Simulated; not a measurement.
CH9GaSi2, SMILES `[SiH3][CH]([SiH3])[GaH2]`, relaxed with RKS PBE0-D4/def2-TZVP from a GFN2-xTB geometry. The force threshold is 0.005 eV/Å; the program also tests the step.

The species carries charge 0 and has multiplicity 1.

Start:

```xyz
13

Si   -1.780   -0.090   -0.213
C     0.083    0.043   -0.562
Si    1.013    1.446    0.320
Ga    0.917   -1.694    0.076
H    -2.468    1.142   -0.621
H    -2.343   -1.226   -0.964
H    -1.987   -0.311    1.229
H     0.233    0.152   -1.642
H     0.514    2.752   -0.129
H     0.810    1.317    1.774
H     2.453    1.351    0.022
H     2.453   -1.835    0.460
H     0.102   -3.046    0.251
```

Task: By how much does the energy fall, and how many steps does the optimiser take? (An estimate is asked.)

Result: the program gave: 0.17 eV, in 30 steps, 2 of them rejected.

Task: Which bonds change most? (An estimate is asked.)

Result: The calculation gave: C2–Ga4 from 2.029 to 1.973 Å; C2–Si3 from 1.900 to 1.866 Å; Si1–C2 from 1.900 to 1.868 Å; Ga4–H12 from 1.590 to 1.568 Å.

Task: Give the relaxed structure. (Estimate.)

Result: Computed: 
```xyz
13

Si   -1.655   -0.078   -0.399
C     0.208    0.006   -0.509
Si    0.869    1.400    0.540
Ga    0.966   -1.736    0.023
H    -2.293    1.034   -1.154
H    -2.176   -1.361   -0.956
H    -2.082    0.001    1.023
H     0.491    0.186   -1.552
H     0.211    2.696    0.214
H     0.631    1.107    1.979
H     2.336    1.569    0.340
H     1.840   -2.531   -1.007
H     0.655   -2.291    1.457
```

Wall-clock times of runs on this molecule (13 atoms): PBE0-D4/def2-TZVP relaxation, 2.4 min; PBE0-D4/def2-TZVP vibrational analysis, 3.9 min. They ran on 4 threads of Arm Neoverse V2. The hosts were shared, so the times are rough. The program was a development build.
